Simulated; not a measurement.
Relaxation of Mn(dme)(tfac)2 (C14H18F6MnO6) with UKS PBE-D4/def2-SVP.

```sh
$ dft run in.yaml --threads 2 --pin off --events-out ev --progress --plain --max-ram 31744MiB --backend cuda --devices 0, --max-vram 18GiB
```

```yaml
crystal:
  periodic: [false, false, false]
  atoms:
    - {symbol: Mn, position_ang: [0.097900, -0.255680, 0.459700]}
    - {symbol: O, position_ang: [0.694310, -0.680460, 2.731030]}
    - {symbol: C, position_ang: [0.916590, -1.994680, 3.217630]}
    - {symbol: C, position_ang: [1.702920, 0.255180, 3.085690]}
    - {symbol: C, position_ang: [2.886830, 0.190860, 2.110190]}
    - {symbol: O, position_ang: [2.453970, 0.430720, 0.780350]}
    - {symbol: C, position_ang: [2.672750, 1.758200, 0.318720]}
    - {symbol: H, position_ang: [0.987080, -1.981790, 4.311560]}
    - {symbol: H, position_ang: [1.821900, -2.441950, 2.797780]}
    - {symbol: H, position_ang: [0.053890, -2.581360, 2.907600]}
    - {symbol: H, position_ang: [1.221650, 1.235500, 3.011810]}
    - {symbol: H, position_ang: [2.040980, 0.078970, 4.114850]}
    - {symbol: H, position_ang: [3.657220, 0.911630, 2.404550]}
    - {symbol: H, position_ang: [3.319000, -0.816520, 2.112370]}
    - {symbol: H, position_ang: [3.745730, 1.981180, 0.317890]}
    - {symbol: H, position_ang: [2.145280, 2.492820, 0.932000]}
    - {symbol: H, position_ang: [2.291050, 1.785400, -0.701830]}
    - {symbol: O, position_ang: [-1.910670, 0.061990, -0.348110]}
    - {symbol: C, position_ang: [-2.409910, 1.107510, -0.821870]}
    - {symbol: C, position_ang: [-3.405390, 0.993820, -1.949910]}
    - {symbol: C, position_ang: [-2.072070, 2.412570, -0.383260]}
    - {symbol: C, position_ang: [-1.063240, 2.622640, 0.536790]}
    - {symbol: C, position_ang: [-0.716590, 4.096580, 0.827860]}
    - {symbol: F, position_ang: [-1.731000, 4.758260, 1.409840]}
    - {symbol: F, position_ang: [-0.409180, 4.788140, -0.284330]}
    - {symbol: F, position_ang: [0.338650, 4.210490, 1.647740]}
    - {symbol: O, position_ang: [-0.362670, 1.770120, 1.151360]}
    - {symbol: H, position_ang: [-3.728090, -0.038420, -2.053550]}
    - {symbol: H, position_ang: [-2.929380, 1.304090, -2.878580]}
    - {symbol: H, position_ang: [-4.261300, 1.638390, -1.771190]}
    - {symbol: H, position_ang: [-2.560410, 3.261930, -0.830300]}
    - {symbol: O, position_ang: [-0.215380, -2.372280, 0.256630]}
    - {symbol: C, position_ang: [-0.567400, -2.946280, -0.799510]}
    - {symbol: C, position_ang: [-1.341450, -4.239790, -0.693960]}
    - {symbol: C, position_ang: [-0.309790, -2.472820, -2.108260]}
    - {symbol: C, position_ang: [0.281760, -1.247520, -2.371320]}
    - {symbol: C, position_ang: [0.297780, -0.836120, -3.859720]}
    - {symbol: F, position_ang: [-0.946010, -0.599410, -4.324170]}
    - {symbol: F, position_ang: [0.811890, -1.791090, -4.654540]}
    - {symbol: F, position_ang: [1.005110, 0.273350, -4.077010]}
    - {symbol: O, position_ang: [0.770660, -0.408860, -1.570720]}
    - {symbol: H, position_ang: [-2.348900, -4.089350, -1.075840]}
    - {symbol: H, position_ang: [-1.398090, -4.553490, 0.344750]}
    - {symbol: H, position_ang: [-0.864790, -5.014350, -1.289130]}
    - {symbol: H, position_ang: [-0.663180, -3.058080, -2.941600]}
basis:
  gaussian: {orbitals: def2-SVP, fitting: {mean_field: def2-universal-jkfit}}
magnetization: {spin_polarized: true, initial_magnetization: 5}
hamiltonian: {xc: pbe, dispersion: d4}
scf: {lower_state_search: "off"}
output: {orbitals: {seedname: orbitals}}
relax: {f_tol: 0.03, max_steps: 70}
```

Hardware: 2 threads of AMD EPYC 7R13 on a shared host and a share (18 GiB) of an NVIDIA H100 80GB HBM3. Wall time 2 min.

Positions (Å) and forces (eV/Å) at steps 1, 2, 3, 4, 5, 6 of 28:

```xyz
45
step=1 energy=-74630.5850 eV
Mn    0.098   -0.256    0.460   -0.290    0.085   -0.232
O     0.694   -0.680    2.731   -0.249    0.106   -0.442
C     0.917   -1.995    3.218   -0.236    0.292   -0.142
C     1.703    0.255    3.086    0.352    0.073   -0.579
C     2.887    0.191    2.110   -0.746   -0.099    0.130
O     2.454    0.431    0.780   -0.432   -0.245   -0.071
C     2.673    1.758    0.319   -0.033   -0.319    0.065
H     0.987   -1.982    4.312    0.040   -0.014    0.526
H     1.822   -2.442    2.798    0.498   -0.294   -0.224
H     0.054   -2.581    2.908   -0.382   -0.395   -0.188
H     1.222    1.236    3.012   -0.169    0.475    0.047
H     2.041    0.079    4.115    0.137   -0.035    0.498
H     3.657    0.912    2.405    0.432    0.294    0.183
H     3.319   -0.817    2.112    0.308   -0.419    0.084
H     3.746    1.981    0.318    0.538    0.120   -0.064
H     2.145    2.493    0.932   -0.333    0.423    0.270
H     2.291    1.785   -0.702   -0.179    0.087   -0.530
O    -1.911    0.062   -0.348    0.689   -1.126    0.295
C    -2.410    1.108   -0.822   -0.428    0.439   -0.326
C    -3.405    0.994   -1.950    0.266   -0.205    0.488
C    -2.072    2.413   -0.383    0.073   -0.381   -0.034
C    -1.063    2.623    0.537    0.164    0.642    0.077
C    -0.717    4.097    0.828    0.082    0.341    0.217
F    -1.731    4.758    1.410   -0.615    0.035    0.260
F    -0.409    4.788   -0.284    0.075    0.000   -0.668
F     0.339    4.210    1.648    0.518   -0.216    0.408
O    -0.363    1.770    1.151    0.829   -0.973    0.298
H    -3.728   -0.038   -2.054   -0.195   -0.618   -0.082
H    -2.929    1.304   -2.879    0.298    0.192   -0.627
H    -4.261    1.638   -1.771   -0.588    0.455    0.031
H    -2.560    3.262   -0.830   -0.335    0.610   -0.323
O    -0.215   -2.372    0.257    0.312    0.969    1.342
C    -0.567   -2.946   -0.800   -0.275   -0.627   -0.828
C    -1.341   -4.240   -0.694    0.384    0.439    0.236
C    -0.310   -2.473   -2.108   -0.086    0.017    0.476
C     0.282   -1.248   -2.371    0.051    0.135   -0.720
C     0.298   -0.836   -3.860    0.183    0.170   -0.315
F    -0.946   -0.599   -4.324   -0.723    0.088    0.129
F     0.812   -1.791   -4.655    0.276   -0.633   -0.128
F     1.005    0.273   -4.077    0.374    0.495    0.211
O     0.771   -0.409   -1.571    0.118    0.729    0.885
H    -2.349   -4.089   -1.076   -0.672    0.056   -0.272
H    -1.398   -4.553    0.345   -0.046   -0.214    0.616
H    -0.865   -5.014   -1.289    0.244   -0.552   -0.414
H    -0.663   -3.058   -2.942   -0.229   -0.400   -0.565
45
step=2 energy=-74630.9541 eV
Mn    0.104   -0.262    0.468   -0.133    0.016   -0.083
O     0.623   -0.648    2.677   -0.191   -0.036   -0.181
C     0.842   -1.981    3.130   -0.085    0.035    0.093
C     1.629    0.294    3.052    0.308    0.060   -0.126
C     2.813    0.212    2.085   -0.283    0.021    0.130
O     2.369    0.429    0.750   -0.090   -0.064   -0.021
C     2.590    1.747    0.243    0.077   -0.021   -0.008
H     0.877   -2.004    4.238    0.012   -0.001    0.108
H     1.779   -2.412    2.725    0.124   -0.074   -0.055
H    -0.004   -2.585    2.766   -0.038   -0.042   -0.072
H     1.151    1.288    2.982   -0.041    0.076    0.014
H     1.960    0.114    4.095    0.017   -0.031    0.153
H     3.593    0.942    2.373    0.136    0.088    0.030
H     3.262   -0.800    2.112    0.105   -0.100    0.021
H     3.675    1.972    0.229    0.149    0.005   -0.027
H     2.056    2.512    0.836   -0.034    0.052    0.056
H     2.205    1.750   -0.789   -0.055   -0.018   -0.140
O    -1.852   -0.023   -0.361    0.179   -0.284    0.196
C    -2.347    1.047   -0.812   -0.126    0.258   -0.173
C    -3.368    0.942   -1.926    0.081   -0.042    0.217
C    -1.965    2.354   -0.375    0.071   -0.243    0.010
C    -0.942    2.574    0.550   -0.085    0.321    0.018
C    -0.622    4.054    0.869   -0.066   -0.008   -0.008
F    -1.664    4.681    1.456   -0.130   -0.008    0.084
F    -0.328    4.744   -0.255    0.047    0.070   -0.191
F     0.437    4.162    1.695    0.153   -0.015    0.153
O    -0.219    1.724    1.160    0.057   -0.373   -0.005
H    -3.721   -0.097   -2.015   -0.044   -0.147   -0.001
H    -2.891    1.229   -2.880    0.080    0.031   -0.176
H    -4.220    1.621   -1.754   -0.147    0.126   -0.022
H    -2.465    3.219   -0.815   -0.075    0.163   -0.082
O    -0.221   -2.338    0.325    0.139    0.313    0.384
C    -0.556   -2.919   -0.750   -0.160   -0.204   -0.436
C    -1.301   -4.236   -0.640    0.180    0.185    0.078
C    -0.320   -2.416   -2.062    0.007   -0.036    0.305
C     0.273   -1.179   -2.337    0.051    0.047   -0.316
C     0.298   -0.766   -3.828    0.106    0.020    0.067
F    -0.961   -0.523   -4.270   -0.256    0.071   -0.019
F     0.809   -1.740   -4.613    0.063   -0.166   -0.084
F     1.018    0.345   -4.028    0.107    0.116    0.030
O     0.752   -0.325   -1.533   -0.012    0.154    0.261
H    -2.330   -4.107   -1.016   -0.189   -0.003   -0.066
H    -1.342   -4.564    0.409    0.000   -0.054    0.155
H    -0.817   -5.012   -1.256    0.051   -0.162   -0.120
H    -0.658   -3.019   -2.908   -0.059   -0.097   -0.147
45
step=3 energy=-74631.0060 eV
Mn    0.077   -0.244    0.474   -0.066    0.037    0.021
O     0.612   -0.633    2.668   -0.050   -0.060    0.003
C     0.807   -1.969    3.134   -0.014   -0.049    0.061
C     1.627    0.300    3.059    0.117    0.064   -0.032
C     2.810    0.205    2.098   -0.005   -0.030    0.055
O     2.362    0.392    0.755    0.014    0.157   -0.017
C     2.657    1.675    0.183    0.018   -0.039    0.012
H     0.795   -1.992    4.248   -0.003    0.010   -0.072
H     1.765   -2.406    2.769   -0.044    0.023    0.028
H    -0.023   -2.574    2.725    0.061    0.052    0.016
H     1.157    1.301    2.988   -0.003   -0.023    0.006
H     1.945    0.113    4.110   -0.019   -0.010   -0.033
H     3.598    0.943    2.369   -0.032   -0.010   -0.009
H     3.268   -0.807    2.146    0.026    0.025    0.012
H     3.761    1.830    0.126   -0.119   -0.034    0.017
H     2.184    2.502    0.759    0.048   -0.092   -0.052
H     2.240    1.656   -0.843    0.014   -0.019    0.050
O    -1.877   -0.027   -0.331    0.013    0.018    0.002
C    -2.357    1.042   -0.816   -0.104    0.069    0.054
C    -3.384    0.914   -1.923    0.012    0.016   -0.018
C    -1.969    2.354   -0.393    0.013   -0.086   -0.041
C    -0.964    2.579    0.554    0.049    0.106   -0.017
C    -0.650    4.059    0.888   -0.034   -0.097    0.009
F    -1.703    4.671    1.477    0.022   -0.008   -0.003
F    -0.350    4.757   -0.234    0.004    0.041    0.010
F     0.406    4.159    1.726   -0.003    0.011   -0.008
O    -0.246    1.720    1.166   -0.030   -0.056   -0.056
H    -3.765   -0.125   -1.964    0.022    0.076    0.012
H    -2.894    1.142   -2.897   -0.040   -0.047    0.064
H    -4.223    1.630   -1.793    0.069   -0.054   -0.032
H    -2.462    3.224   -0.851    0.021   -0.031    0.016
O    -0.226   -2.307    0.337   -0.013    0.034   -0.036
C    -0.555   -2.893   -0.746    0.062   -0.100   -0.096
C    -1.258   -4.234   -0.630    0.006    0.064    0.004
C    -0.321   -2.381   -2.056   -0.005   -0.022    0.098
C     0.266   -1.134   -2.331   -0.008    0.049   -0.066
C     0.297   -0.714   -3.821    0.075   -0.019    0.115
F    -0.967   -0.457   -4.255   -0.025    0.039   -0.029
F     0.800   -1.693   -4.610   -0.033    0.020   -0.028
F     1.028    0.395   -4.009    0.002   -0.031   -0.016
O     0.724   -0.273   -1.517   -0.058   -0.048   -0.024
H    -2.306   -4.134   -0.988    0.039   -0.021    0.026
H    -1.271   -4.571    0.424    0.011    0.021   -0.045
H    -0.769   -5.002   -1.264   -0.024    0.028    0.014
H    -0.648   -2.992   -2.910    0.015    0.027    0.025
45
step=4 energy=-74631.0223 eV
Mn    0.055   -0.241    0.480   -0.024   -0.014    0.063
O     0.604   -0.631    2.672    0.016   -0.037    0.058
C     0.789   -1.960    3.164    0.016   -0.028    0.001
C     1.621    0.306    3.063    0.003    0.024    0.024
C     2.806    0.204    2.109    0.049   -0.030   -0.015
O     2.351    0.358    0.764    0.036    0.142   -0.019
C     2.661    1.616    0.145    0.020   -0.034    0.020
H     0.740   -1.968    4.278   -0.009    0.001   -0.087
H     1.761   -2.398    2.836   -0.072    0.044    0.037
H    -0.025   -2.572    2.732    0.047    0.039    0.033
H     1.149    1.306    2.986    0.017   -0.033   -0.001
H     1.932    0.123    4.118   -0.020    0.001   -0.052
H     3.584    0.960    2.365   -0.061   -0.025   -0.015
H     3.283   -0.800    2.180   -0.014    0.054    0.001
H     3.767    1.750    0.075   -0.113   -0.018    0.018
H     2.205    2.468    0.700    0.052   -0.095   -0.061
H     2.234    1.567   -0.876    0.025   -0.002    0.076
O    -1.906   -0.025   -0.293   -0.078    0.055    0.016
C    -2.381    1.042   -0.791    0.148    0.022   -0.104
C    -3.393    0.902   -1.909   -0.093    0.035   -0.031
C    -1.962    2.355   -0.404   -0.039   -0.020    0.006
C    -0.952    2.583    0.538   -0.050    0.024    0.057
C    -0.642    4.059    0.886    0.026   -0.054   -0.029
F    -1.699    4.662    1.481    0.053   -0.028   -0.022
F    -0.343    4.771   -0.229   -0.017    0.018    0.049
F     0.413    4.155    1.728   -0.039    0.004   -0.045
O    -0.246    1.718    1.158   -0.015    0.043   -0.051
H    -3.806   -0.127   -1.911    0.021    0.111    0.002
H    -2.881    1.069   -2.887   -0.047   -0.052    0.148
H    -4.213    1.650   -1.827    0.103   -0.098   -0.030
H    -2.447    3.225   -0.872    0.029   -0.055    0.028
O    -0.215   -2.300    0.328    0.031   -0.070   -0.118
C    -0.525   -2.892   -0.759   -0.121    0.084    0.055
C    -1.220   -4.236   -0.643    0.035   -0.036   -0.020
C    -0.312   -2.363   -2.065    0.046   -0.023   -0.012
C     0.252   -1.103   -2.334    0.049   -0.032    0.009
C     0.288   -0.673   -3.820    0.015   -0.007    0.053
F    -0.975   -0.399   -4.252    0.033    0.023   -0.017
F     0.780   -1.653   -4.618   -0.052    0.061    0.013
F     1.031    0.430   -4.001   -0.014   -0.062   -0.006
O     0.696   -0.243   -1.511   -0.077   -0.039   -0.080
H    -2.276   -4.142   -0.982    0.081    0.006    0.035
H    -1.215   -4.578    0.410    0.012    0.021   -0.067
H    -0.738   -4.999   -1.290   -0.035    0.042    0.033
H    -0.630   -2.975   -2.923    0.027    0.038    0.046
45
step=5 energy=-74631.0374 eV
Mn    0.028   -0.243    0.495    0.022   -0.056    0.064
O     0.587   -0.624    2.687    0.062   -0.008    0.072
C     0.760   -1.944    3.206    0.047    0.000   -0.037
C     1.606    0.317    3.071   -0.098   -0.025    0.056
C     2.793    0.205    2.125    0.087   -0.015   -0.088
O     2.334    0.320    0.775    0.047    0.102   -0.004
C     2.671    1.543    0.105   -0.007   -0.047    0.038
H     0.665   -1.936    4.316   -0.009   -0.012   -0.088
H     1.749   -2.381    2.925   -0.096    0.055    0.034
H    -0.031   -2.565    2.746    0.024    0.007    0.039
H     1.134    1.315    2.983    0.024   -0.023   -0.008
H     1.911    0.142    4.129   -0.006    0.009   -0.034
H     3.555    0.982    2.362   -0.061   -0.035   -0.014
H     3.291   -0.788    2.223   -0.046    0.069   -0.011
H     3.776    1.648    0.026   -0.041   -0.002    0.014
H     2.238    2.425    0.628    0.036   -0.071   -0.054
H     2.238    1.461   -0.912    0.021    0.018    0.075
O    -1.941   -0.021   -0.244   -0.025    0.086   -0.082
C    -2.383    1.042   -0.783   -0.008   -0.028    0.106
C    -3.411    0.888   -1.883   -0.097    0.025   -0.221
C    -1.945    2.357   -0.422   -0.004    0.002   -0.030
C    -0.938    2.587    0.524   -0.031   -0.058    0.012
C    -0.625    4.059    0.877    0.044    0.023   -0.022
F    -1.680    4.653    1.483    0.037   -0.018   -0.016
F    -0.334    4.784   -0.232   -0.031   -0.029    0.064
F     0.433    4.149    1.715   -0.039   -0.007   -0.061
O    -0.240    1.718    1.147   -0.020    0.118    0.001
H    -3.886   -0.116   -1.809    0.079    0.230   -0.019
H    -2.888    0.947   -2.873   -0.140   -0.045    0.278
H    -4.184    1.692   -1.859    0.186   -0.196   -0.020
H    -2.419    3.224   -0.904    0.023   -0.045    0.015
O    -0.198   -2.299    0.310   -0.046   -0.056   -0.104
C    -0.514   -2.883   -0.781    0.097    0.021    0.147
C    -1.161   -4.248   -0.668   -0.058   -0.057   -0.025
C    -0.310   -2.340   -2.080    0.001    0.024   -0.099
C     0.233   -1.068   -2.340    0.005   -0.057    0.081
C     0.272   -0.622   -3.819   -0.012   -0.001   -0.042
F    -0.987   -0.317   -4.247    0.080    0.005    0.021
F     0.743   -1.599   -4.632   -0.055    0.062    0.037
F     1.036    0.469   -3.989   -0.016   -0.061    0.008
O     0.652   -0.207   -1.504   -0.054   -0.021   -0.106
H    -2.232   -4.179   -0.963    0.087   -0.005    0.033
H    -1.105   -4.610    0.378    0.007    0.029   -0.081
H    -0.683   -4.986   -1.348   -0.034    0.060    0.039
H    -0.612   -2.951   -2.944    0.016    0.029    0.032
45
step=6 energy=-74631.0500 eV
Mn    0.017   -0.248    0.505    0.008   -0.025    0.017
O     0.571   -0.617    2.697    0.036    0.004    0.026
C     0.741   -1.937    3.214    0.037    0.001   -0.008
C     1.591    0.322    3.077   -0.077   -0.027    0.021
C     2.779    0.206    2.132    0.068   -0.010   -0.072
O     2.324    0.316    0.781    0.030    0.074    0.011
C     2.691    1.521    0.098   -0.040   -0.064    0.041
H     0.627   -1.932    4.322   -0.004   -0.009   -0.050
H     1.736   -2.367    2.951   -0.065    0.031    0.016
H    -0.039   -2.561    2.743    0.013   -0.003    0.020
H     1.123    1.321    2.984    0.007   -0.007   -0.007
H     1.896    0.151    4.134    0.006    0.005   -0.006
H     3.537    0.986    2.367   -0.031   -0.020    0.000
H     3.278   -0.785    2.236   -0.024    0.036   -0.002
H     3.798    1.602    0.022   -0.003    0.000    0.008
H     2.277    2.419    0.609    0.011   -0.034   -0.027
H     2.259    1.439   -0.917    0.007    0.015    0.030
O    -1.962   -0.021   -0.213   -0.015    0.048   -0.042
C    -2.399    1.040   -0.760    0.074   -0.025    0.009
C    -3.421    0.881   -1.863   -0.131    0.002   -0.192
C    -1.944    2.354   -0.423   -0.035   -0.013    0.002
C    -0.933    2.588    0.517    0.006   -0.055   -0.006
C    -0.613    4.060    0.859    0.037    0.039   -0.020
F    -1.658    4.656    1.478    0.013   -0.003    0.004
F    -0.336    4.783   -0.254   -0.027   -0.030    0.033
F     0.457    4.150    1.681   -0.012   -0.003   -0.038
O    -0.235    1.721    1.143   -0.011    0.086    0.024
H    -3.936   -0.100   -1.753    0.082    0.218   -0.031
H    -2.885    0.875   -2.848   -0.133   -0.023    0.272
H    -4.162    1.714   -1.881    0.158   -0.189   -0.016
H    -2.411    3.219   -0.915    0.001   -0.015    0.006
O    -0.179   -2.306    0.301   -0.010   -0.024   -0.042
C    -0.489   -2.888   -0.791   -0.019    0.044    0.082
C    -1.128   -4.258   -0.684   -0.010   -0.062   -0.009
C    -0.304   -2.334   -2.089    0.032    0.003   -0.062
C     0.219   -1.055   -2.342    0.014   -0.043    0.065
C     0.257   -0.600   -3.818   -0.021    0.006   -0.055
F    -0.999   -0.273   -4.239    0.057    0.006    0.024
F     0.708   -1.578   -4.641   -0.039    0.036    0.025
F     1.036    0.480   -3.985   -0.001   -0.037    0.005
O     0.624   -0.191   -1.504   -0.034    0.008   -0.051
H    -2.205   -4.189   -0.951    0.062    0.004    0.023
H    -1.046   -4.633    0.354    0.004    0.016   -0.060
H    -0.663   -4.982   -1.385   -0.029    0.033    0.024
H    -0.599   -2.945   -2.953    0.008    0.007    0.008
```

Single mean-field runs in def2-SVP are fitted with def2-universal-jkfit.
